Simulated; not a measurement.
Pu84+, configuration [Ne] (the NIST ground configuration). All-electron calculation, scalar-relativistic Kohn-Sham, PBE, spin-polarised, spherical densities, finite nucleus; Fermi nuclear charge, rms radius 5.8948 fm. Program: a radial shooting solver on a logarithmic mesh with Libxc functionals.

Normalised radial functions P(r) = r R(r), r in bohr:

```
   r/bohr * 1s, o 2s (the largest magnitude, 7.62, reaches the edge; | marks zero, & curves that meet)
0.0007065                             |   o    *
0.0008493                             |   o     *
 0.001021                             |    o      *
 0.001237                             |    o       *
 0.001487                             |     o        *
 0.001787                             |     o         *
 0.002165                             |      o          *
 0.002603                             |      o            *
 0.003129                             |       o            *
 0.003761                             |       o              *
 0.004557                             |        o               *
 0.005477                             |        o                *
 0.006584                             |       o                  *
 0.007914                             |       o                  *
 0.009589                             |      o                   *
  0.01153                             |    o                   *
  0.01385                             | o                    *
  0.01665                            o|                    *
  0.02018                         o   |                *
  0.02426                     o       |            *
  0.02916                  o          |         *
  0.03533               o             |     *
  0.04246             o               |   *
  0.05104              o              | *
  0.06135               o             |*
  0.07434                  o          *
  0.08936                     o       *
   0.1074                        o    *
   0.1291                           o *
   0.1564                            o*
    0.188                             &
```

1s: eigenvalue -131038 eV, 0 radial nodes, <r> = 0.0132 bohr, 90 % of the charge inside 0.0245 bohr. 2s: eigenvalue -31404 eV, 1 radial node at r = 0.0161 bohr, <r> = 0.0548 bohr, 90 % of the charge inside 0.0855 bohr.

Run time: the calculation behind this took 0.07 s of wall time on one thread (processor not recorded).
